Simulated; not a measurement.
Results of a calculation; reference values are marked as such.
All-electron atom: Rf LXII in [Kr] 4d7. Level of theory: scalar-relativistic Kohn-Sham, BLYP, spin-polarised, spherical densities, finite nucleus; open shells are filled with parallel spins first (spin-orbit coupling, left out, can overturn this in heavy ions); Fermi nuclear charge, rms radius 5.95 fm (estimated from 0.836 A^(1/3) + 0.57 fm) (a radial shooting solver on a logarithmic mesh with Libxc functionals).

Normalised radial functions P(r) = r R(r), r in bohr:

r,4s up,4s down,4d up
0.0009808,0.4683,0.4684,0.0001
0.001106,0.4979,0.4979,0.0002
0.001247,0.5279,0.5279,0.0002
0.001395,0.5560,0.5561,0.0003
0.001572,0.5859,0.5860,0.0004
0.001773,0.6150,0.6151,0.0006
0.001999,0.6427,0.6428,0.0008
0.002254,0.6682,0.6683,0.0011
0.002541,0.6905,0.6906,0.0015
0.002842,0.7076,0.7077,0.0020
0.003205,0.7206,0.7206,0.0027
0.003613,0.7266,0.7267,0.0036
0.004074,0.7241,0.7242,0.0050
0.004593,0.7111,0.7112,0.0068
0.005179,0.6858,0.6859,0.0092
0.005793,0.6492,0.6492,0.0122
0.006531,0.5941,0.5942,0.0166
0.007364,0.5209,0.5209,0.0224
0.008303,0.4279,0.4280,0.0303
0.009362,0.3143,0.3143,0.0407
0.01047,0.1895,0.1895,0.0536
0.01181,0.0369,0.0369,0.0716
0.01331,-0.1326,-0.1326,0.0952
0.01501,-0.3140,-0.3141,0.1258
0.01692,-0.5001,-0.5002,0.1653
0.01908,-0.6806,-0.6807,0.2154
0.02134,-0.8326,-0.8327,0.2738
0.02406,-0.9630,-0.9631,0.3506
0.02713,-1.0429,-1.0430,0.4438
0.03059,-1.0544,-1.0544,0.5545
0.03449,-0.9814,-0.9814,0.6824
0.03889,-0.8128,-0.8127,0.8253
0.04349,-0.5665,-0.5663,0.9679
0.04904,-0.2157,-0.2154,1.1223
0.05529,0.2013,0.2016,1.2656
0.06234,0.6436,0.6440,1.3805
0.07029,1.0546,1.0550,1.4450
0.07862,1.3505,1.3508,1.4382
0.08864,1.5089,1.5091,1.3361
0.09995,1.4481,1.4481,1.1168
0.1127,1.1394,1.1389,0.7712
0.1271,0.5956,0.5945,0.3064
0.1433,-0.1218,-0.1235,-0.2490
0.1602,-0.8553,-0.8573,-0.8049
0.1807,-1.5861,-1.5878,-1.3760
0.2037,-2.1354,-2.1361,-1.8477
0.2297,-2.4110,-2.4106,-2.1508
0.259,-2.3835,-2.3825,-2.2415
0.292,-2.0952,-2.0943,-2.1159
0.3266,-1.6770,-1.6766,-1.8380
0.3682,-1.1816,-1.1819,-1.4368
0.4151,-0.7374,-0.7381,-1.0117
0.4681,-0.4038,-0.4046,-0.6362
0.5278,-0.1917,-0.1924,-0.3535
0.595,-0.0778,-0.0783,-0.1715
0.6656,-0.0288,-0.0290,-0.0764
0.7504,-0.0083,-0.0084,-0.0275
0.8461,-0.0019,-0.0019,-0.0081

4s up: eigenvalue -5262.1 eV, 3 radial nodes at r = 0.0121, 0.0523, 0.141 bohr, <r> = 0.245 bohr, 90 % of the charge inside 0.348 bohr. 4s down: eigenvalue -5250.2 eV, 3 radial nodes at r = 0.0121, 0.0523, 0.141 bohr, <r> = 0.245 bohr, 90 % of the charge inside 0.348 bohr. 4d up: eigenvalue -4131.2 eV, 1 radial node at r = 0.136 bohr, <r> = 0.263 bohr, 90 % of the charge inside 0.382 bohr.

The run behind this took 0.16 s of wall time on one thread (processor not recorded).
